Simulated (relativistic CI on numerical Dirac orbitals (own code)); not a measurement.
# Line list: Electric-dipole lines, At28+

Calculated at this level of theory: Dirac-Coulomb-Breit CI, KLI orbitals optimised for each configuration, model QED, unscaled Slater integrals (own radial code, finite nucleus).

CI space (outside the closed core [Ar] 3d10): 4s²4p⁶4d¹⁰4f¹¹, 4s²4p⁶4d¹⁰4f¹⁰5s, 4s²4p⁶4d¹⁰4f⁹5s², 4s²4p⁶4d⁹4f¹², 4s²4p⁶4d¹⁰4f¹⁰5p, 4s²4p⁶4d⁸4f¹³, 4s²4p⁶4d¹⁰4f¹⁰5d, 4s²4p⁵4d¹⁰4f¹², 4s²4p⁶4d¹⁰4f¹⁰6s, 4s²4p⁴4d¹⁰4f¹³, 4p⁶4d¹⁰4f¹³, 4s4p⁶4d⁹4f¹³, 4s4p⁶4d¹⁰4f¹¹5s, 4s4p⁶4d¹⁰4f¹¹6s. Levels of other configurations are missing.

```
λ vac (Å)                        Lower                          Upper   A (s⁻¹)        gf  Branching (%)
   87.759    4s²4p⁶4d¹⁰4f¹¹ ²G°9/2 [2]  4s²4p⁶4d¹⁰4f¹⁰5s ²H11/2 [175]  4.07e+04  5.64e-07            6.5
   88.375   4s²4p⁶4d¹⁰4f¹¹ ⁴I°15/2 [1]  4s²4p⁶4d¹⁰4f¹⁰5s ⁴K13/2 [141]  9.58e+04  1.57e-06           24.5
   90.104    4s²4p⁶4d¹⁰4f¹¹ ²G°9/2 [2]   4s²4p⁶4d¹⁰4f¹⁰5s ²H9/2 [150]  5.38e+04  6.55e-07            7.1
   91.060   4s²4p⁶4d¹⁰4f¹¹ ⁴I°13/2 [5]  4s²4p⁶4d¹⁰4f¹⁰5s ²I11/2 [154]  2.66e+04  3.97e-07            6.5
   91.099    4s²4p⁶4d¹⁰4f¹¹ ²P°3/2 [4]   4s²4p⁶4d¹⁰4f¹⁰5s ⁴G5/2 [153]  4.73e+04  3.53e-07            5.2
   91.150   4s²4p⁶4d¹⁰4f¹¹ ²H°11/2 [3]  4s²4p⁶4d¹⁰4f¹⁰5s ²H11/2 [145]  2.61e+04  3.90e-07            4.0
   92.327    4s²4p⁶4d¹⁰4f¹¹ ²G°9/2 [2]   4s²4p⁶4d¹⁰4f¹⁰5s ⁴G7/2 [127]  1.41e+05  1.44e-06           16.2
   92.336   4s²4p⁶4d¹⁰4f¹¹ ²H°11/2 [3]   4s²4p⁶4d¹⁰4f¹⁰5s ²G9/2 [134]  1.03e+05  1.32e-06           17.3
   92.757   4s²4p⁶4d¹⁰4f¹¹ ²H°11/2 [3]  4s²4p⁶4d¹⁰4f¹⁰5s ⁴H11/2 [130]  2.18e+04  3.37e-07            4.4
   93.859    4s²4p⁶4d¹⁰4f¹¹ ²G°9/2 [2]   4s²4p⁶4d¹⁰4f¹⁰5s ²G7/2 [109]  3.62e+04  3.83e-07            4.5
   93.897    4s²4p⁶4d¹⁰4f¹¹ ²H°9/2 [6]   4s²4p⁶4d¹⁰4f¹⁰5s ²F7/2 [149]  2.10e+05  2.22e-06           21.6
   94.053  4s²4p⁶4d¹⁰4f¹¹ ²I°11/2 [22]   4s²4p⁶4d¹⁰4f¹⁰5s ²G9/2 [197]  1.73e+05  2.30e-06           24.8
   94.292   4s²4p⁶4d¹⁰4f¹¹ ⁴G°9/2 [13]   4s²4p⁶4d¹⁰4f¹⁰5s ²H9/2 [169]  2.46e+05  3.28e-06           32.9
   95.187   4s²4p⁶4d¹⁰4f¹¹ ²H°11/2 [3]   4s²4p⁶4d¹⁰4f¹⁰5s ²G9/2 [101]  5.05e+04  6.86e-07            5.8
   96.202  4s²4p⁶4d¹⁰4f¹¹ ²L°17/2 [23]  4s²4p⁶4d¹⁰4f¹⁰5s ⁴I15/2 [181]  1.19e+05  2.65e-06           38.5
   96.791   4s²4p⁶4d¹⁰4f¹¹ ⁴I°9/2 [19]   4s²4p⁶4d¹⁰4f¹⁰5s ⁴H7/2 [167]  1.90e+05  2.14e-06           25.6
   98.326  4s²4p⁶4d¹⁰4f¹¹ ²I°13/2 [28]  4s²4p⁶4d¹⁰4f¹⁰5s ²K13/2 [186]  3.28e+05  6.66e-06           44.3
   100.25    4s²4p⁶4d¹⁰4f¹¹ ²P°3/2 [4]    4s²4p⁶4d¹⁰4f¹⁰5s ⁴F5/2 [70]  5.75e+04  5.20e-07           13.6
   100.26   4s²4p⁶4d¹⁰4f¹¹ ⁴G°9/2 [13]   4s²4p⁶4d¹⁰4f¹⁰5s ²G7/2 [114]  1.79e+05  2.16e-06           17.7
   103.82   4s²4p⁶4d¹⁰4f¹¹ ²H°11/2 [3]   4s²4p⁶4d¹⁰4f¹⁰5s ⁴I13/2 [51]  2.46e+04  5.56e-07           27.9
   105.06  4s²4p⁶4d¹⁰4f¹¹ ²K°15/2 [12]   4s²4p⁶4d¹⁰4f¹⁰5s ²L17/2 [72]  1.12e+05  3.34e-06           52.3
   106.14   4s²4p⁶4d¹⁰4f¹¹ ²F°5/2 [38]   4s²4p⁶4d¹⁰4f¹⁰5s ⁴G5/2 [185]  3.90e+05  3.95e-06           24.4
```

Terms are leading LS components. Brackets give the number of a level in order of energy, since labels repeat. The list gives strong lines, with weight on those to low levels, without lines whose two gauges differ by over a factor of 2.5, among the lowest 200 of 2895 levels, so that lines to higher ones, which can be the strongest, are missing. Levels whose partners in the same complex of configurations lie outside the list can be far off, and so can their lines. Rates are taken at the computed energies, electric ones in the length gauge.

At this charge energies of transitions that change n are usually good to better than 1 %, and those within a shell (Δn = 0) to a few per cent. Terms inside the open d or f shell come out 10 to 20 % too wide with unscaled integrals.

LS names give the leading component of a level, which can be under half, so a name can repeat, a term be missing and a line seem to break the LS rules.

Run time: the calculation behind this took 1.4 s on one thread (processor not recorded).
